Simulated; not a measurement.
Results of a calculation; reference values are marked as such.
Mt, 109 electrons, occupied as [Rn] 5f14 6d7 7s1 7p1 (a chosen configuration; the ground configuration is not known). Code: a radial shooting solver on a logarithmic mesh with Libxc functionals. Model: Dirac Kohn-Sham, PBE, spin-unpolarised, spherical densities, point nucleus; open shells fill j = l - 1/2 first.

Normalised radial functions P(r) = r R(r) (large component), r in bohr:

| r | 6d3/2 | 6d5/2 | 7p3/2 |
|---|---|---|---|
| 0.001266 | 0.0001 | 0.0000 | 0.0008 |
| 0.002078 | 0.0003 | 0.0001 | 0.0020 |
| 0.00344 | 0.0010 | 0.0004 | 0.0047 |
| 0.005695 | 0.0029 | 0.0014 | 0.0103 |
| 0.009427 | 0.0090 | 0.0052 | 0.0209 |
| 0.0156 | 0.0266 | 0.0181 | 0.0359 |
| 0.02562 | 0.0697 | 0.0532 | 0.0443 |
| 0.04242 | 0.1479 | 0.1241 | 0.0195 |
| 0.07021 | 0.1927 | 0.1800 | -0.0436 |
| 0.1162 | 0.0181 | 0.0449 | -0.0393 |
| 0.1924 | -0.2593 | -0.2301 | 0.0735 |
| 0.3185 | 0.0382 | -0.0088 | -0.0103 |
| 0.523 | 0.3827 | 0.3636 | -0.1023 |
| 0.8657 | -0.2886 | -0.1944 | 0.1474 |
| 1.433 | -0.8172 | -0.7597 | 0.0865 |
| 2.372 | -0.5569 | -0.5923 | -0.2996 |
| 3.927 | -0.1768 | -0.2251 | -0.4730 |
| 6.448 | -0.0247 | -0.0418 | -0.3372 |
| 10.67 | -0.0009 | -0.0024 | -0.1130 |
| 17.67 | 0.0000 | 0.0000 | -0.0138 |

6d3/2: eigenvalue -8.108 eV, 3 radial nodes at r = 0.120, 0.308, 0.735 bohr, <r> = 1.88 bohr, 90 % of the charge inside 2.89 bohr. 6d5/2: eigenvalue -5.887 eV, 3 radial nodes at r = 0.126, 0.321, 0.768 bohr, <r> = 2.05 bohr, 90 % of the charge inside 3.20 bohr. 7p3/2 (empty): eigenvalue -1.206 eV, 5 radial nodes at r = 0.0503, 0.140, 0.310, 0.661, 1.62 bohr, <r> = 5.12 bohr, 90 % of the charge inside 8.01 bohr.

The calculation behind this took 0.24 s of wall time on one thread (processor not recorded).
